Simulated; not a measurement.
Abridged output of a molecular run:

```
Functional definition: HF
1329 factors; integrals over basis functions are off by at most 1.5e-3 eV
mean field evaluation 1: about -12336.8741 eV, gradient 4.0e1 eV
mean field evaluation 2: about -12337.0453 eV, gradient 4.0e1 eV
mean field evaluation 4: about -12340.6737 eV, gradient 4.2e0 eV
mean field evaluation 8: about -12340.7279 eV, gradient 2.1e-1 eV
mean field -12340.72806324 eV, -453.5133914783 hartree, gradient 1.4e-6 eV, S^2 0.000000; 0 other end points of the search recorded, 0 dependent functions left out
7 core orbitals not correlated: weight in the atoms' cores, before any rotation towards them, 1.000 or more for the frozen orbitals, at most 0.000 for the correlated occupied ones
reference -12340.72806324 eV, -453.5133914783 hartree; 22, 22 occupied and 104, 104 virtual orbitals, 1329 factors
second order -30.10147745 eV of doubles, -0.00000000 eV of singles
cycle   1  -30.78731336 eV  change   -6.9e-1 eV  update   1.1e-1
cycle   2  -31.43897615 eV  change   -6.5e-1 eV  update   3.0e-2
cycle   3  -31.60172464 eV  change   -1.6e-1 eV  update   1.5e-2
cycle   4  -31.59811074 eV  change    3.6e-3 eV  update   2.7e-3
cycle   5  -31.59767987 eV  change    4.3e-4 eV  update   1.1e-3
cycle   6  -31.59815310 eV  change   -4.7e-4 eV  update   3.1e-4
cycle   7  -31.59801554 eV  change    1.4e-4 eV  update   1.1e-4
cycle   8  -31.59794098 eV  change    7.5e-5 eV  update   3.7e-5
cycle   9  -31.59794306 eV  change   -2.1e-6 eV  update   1.2e-5
perturbative correction -0.72415960 eV, -0.0266123746 hartree
Total energy: -12373.05016591 eV, -454.7012068425 hartree
```

Its atoms:

Z-matrix (Å, degrees):
```
C
C 1 1.507
F 1 1.388 2 111.0
H 1 1.094 2 111.0 3 119.2
H 1 1.095 2 111.3 3 -119.3
C 2 1.523 1 114.8 3 64.1
H 2 1.094 1 109.5 3 -60.3
H 2 1.095 1 106.7 3 -175.2
C 6 1.507 2 114.4 1 -75.6
H 6 1.094 2 110.2 1 164.7
H 6 1.094 2 110.7 1 46.2
F 9 1.361 6 109.2 2 -178.5
F 9 1.362 6 109.9 2 -61.4
H 9 1.092 6 114.7 2 60.1
```

Task: Which basis set was used?
A. def2-TZVPPD
B. def2-SVP
C. def2-QZVPP
D. def2-SVPD

Result: B. It gives 133 functions.

Task: Write the keys of the input that set method, charge and spin (a neutral closed shell needs none for the last two).

Result: 
```yaml
correlation: {method: ccsd_t}
```

Wall-clock time of a run on this molecule (14 atoms): CCSD(T)/def2-SVP single point, 27 s. It ran on 4 threads of Arm Neoverse V2. The host was shared, so the time is rough. The program was a development build.
